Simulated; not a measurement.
The numbers below are computed, except where a source is named.
These are the eigenvalues of the occupied orbitals of an atom or ion with whole-number occupations (hartree). Level of theory: scalar-relativistic Kohn-Sham, BLYP, spin-polarised, spherical densities, finite nucleus; Fermi nuclear charge, rms radius of each element as measured or else 0.836 A^(1/3) + 0.57 fm (a radial shooting solver on a logarithmic mesh with Libxc functionals).

orbital  eigenvalue
1s up     -6090.165
1s down   -6090.163
2s up     -1207.447
2s down   -1207.443
2p up     -941.2981
2p down   -941.2931
3s up     -318.5204
3s down   -318.5180
3p up     -246.8531
3p down   -246.8506
3d up     -198.0407
3d down   -198.0370
4s up     -88.08114
4s down   -88.07617
4p up     -64.82738
4p down   -64.82262
4d up     -46.22811
4d down   -46.22270
4f up     -28.16696
4f down   -28.16186
5s up     -21.59395
5s down   -21.58244
5p up     -13.99020
5p down   -13.98012
5d up      -7.41985
5d down    -7.40842
6s up      -3.65435
6s down    -3.59859
6p up      -1.79970
6p down    -1.71407
5f up      -1.41175
5f down    -1.38297
7s up      -0.44681
6d up      -0.38877
7s down    -0.38875
7d up      -0.02354

Which element is it, and in what charge state? The configuration may be excited. Open shells, if any, are filled with parallel spins first.

Answer. Z = 106, seaborgium, charge 0: Sg in [Hg] 5f14 6p5 6d4 7s2 7d1. The list shows which subshells hold electrons but not how many an open one holds; the 1s level, -6090.2 hartree, gives Z - s = 110.4 by -(Z - s)^2/2, which with screening and relativity narrows Z to a few neighbours, and the depths of the outer levels then fix element, charge and occupations together.

Run time: the run behind this took 0.48 s of wall time on one thread (processor not recorded).
